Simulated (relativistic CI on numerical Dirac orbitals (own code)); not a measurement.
**Og5+: q coefficients and field-shift factors**

Computed by Dirac-Coulomb-Breit CI, KLI orbitals optimised for each configuration, valence Slater integrals scaled by 0.85, P86 correlation energy added to each configuration, derivatives by finite differences, QED left out (own radial code, finite nucleus).

CI space (outside the closed core [Rn] 5f14 6d10): 7s²7p, 7s²7d, 7s7p², 7s²6f, 7s²8s, 7s²7f, 7p³, 7s²8p. Levels of other configurations are missing.

With x = (α/α₀)² − 1 an excitation energy changes as ω = ω₀ + qx; K = 2q/ω₀ is the relative enhancement. Terms are leading LS components, so labels can repeat. The field-shift factor is F = δν/δ⟨r²⟩ for the transition from the lowest level.

Lowest level 7s²7p ²P°1/2.

```tsv
Level	ω₀ (cm⁻¹)	q (cm⁻¹)	K	F (GHz/fm²)
7s²7p ²P°3/2	117372	260400	4.44	-862
7s7p² ⁴P1/2	120209	85110	1.42	-2790
7s7p² ⁴P3/2	216606	330900	3.06	-3570
7s7p² ²D5/2	228333	328400	2.88	-3300
7s²8s ²S1/2	238586	200700	1.68	-729
7s7p² ²D3/2	239940	316200	2.64	-2760
7s²6f ²F°5/2	241615	282500	2.34	-704
7s²6f ²F°7/2	242782	281400	2.32	-686
7s7p² ²P1/2	248141	279900	2.26	-2320
7s²7d ²D3/2	252518	259600	2.06	-1350
7s²7d ²D5/2	261167	273300	2.09	-952
7s²8p ²P°1/2	282006	176500	1.25	-282
7s²8p ²P°3/2	316739	244200	1.54	-508
7s7p² ⁴P5/2	344178	588600	3.42	-4390
7s7p² ²P3/2	364862	569200	3.12	-4160
7s7p² ²S1/2	365393	583100	3.19	-4320
7s²7f ²F°5/2	365490	253100	1.39	-498
7s²7f ²F°7/2	366548	253400	1.38	-493
7p³ ²P°3/2	373923	403400	2.16	-6250
```

At this charge configurations can still be misplaced by up to about 7 % of their energy. Levels and lines within the n = 5 or 6 shells can be off by up to 10 % or somewhat more, and those that change n by about 2 %, since core polarisation is missing.
